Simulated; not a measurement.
The numbers below are computed, except where a source is named.
Ionisation ladder of molybdenum, from Mo to Mo3+. Each ion is in the ground configuration listed by NIST, and IE = E(next ion) - E(this ion). Level of theory: scalar-relativistic Kohn-Sham, SCAN, spin-polarised, spherical densities, finite nucleus; open shells are filled with parallel spins first (spin-orbit coupling, left out, can overturn this in heavy ions); meta-GGA in the generalised Kohn-Sham scheme; Fermi nuclear charge, rms radius 4.4091 fm (a radial shooting solver on a logarithmic mesh with Libxc functionals).

| species | configuration | E (hartree) | IE, Delta-SCF (eV) | -e(HOMO) (eV) | HOMO | IE, NIST (eV) | kind | error (eV) |
|---|---|---|---|---|---|---|---|---|
| Mo | [Kr] 4d5 5s1 | -4049.68178 | 7.677 | 4.791 | 4d up | 7.092 | exp. | +0.584 |
| Mo+ | [Kr] 4d5 | -4049.39967 | 16.675 | 11.579 | 4d up | 16.2 | semi-emp. | +0.515 |
| Mo2+ | [Kr] 4d4 | -4048.78687 | 27.924 | 22.071 | 4d up | 27.1 | semi-emp. | +0.794 |
| Mo3+ | [Kr] 4d3 | -4047.76070 | 40.421 | 33.993 | 4d up | 40.3 | semi-emp. | +0.091 |

Reference values: NIST Atomic Spectra Database (exp. = measured, semi-emp. = semi-empirical, theory = theoretical value adopted there). Errors are taken from the NIST values before rounding. The ionisation energy per charge of the ion left behind rises most, in proportion, at Mo2+ ([Kr] 4d4), from 8.338 to 9.308 eV. Against the entries that are not theoretical the mean signed error is +3.6 % and the largest +8.2 %. Open shells are spherical and high-spin; term and fine-structure splittings are not resolved.

Time and hardware: 5 timed runs behind this took 0.22 to 5 s of wall time each (median 0.3 s), on one thread (processor not recorded).
